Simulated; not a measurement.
The input:
Input:
```yaml
crystal:
  periodic: [false, false, false]
  atoms:
    - {symbol: I, position_ang: [0.00000000, 0.00000000, 0.00000000]}
basis:
  gaussian:
    orbitals: 6-311G__.json
hamiltonian:
  xc: {name: wB97X-V}
magnetization: {spin_polarized: true, initial_magnetization: 1}
accuracy: high
```
The basis file holds 6-311G** in the JSON format of the Basis Set Exchange.

Problem. Predict the non-relativistic all-electron total energy from WB97X-V/6-311G**.

Solution. -6919.0704 Eh

Problem. What number of basis functions does WB97X-V/6-311G** give?

Solution. 62

Problem. Predict the <S^2> from WB97X-V/6-311G**.

Solution. 0.752
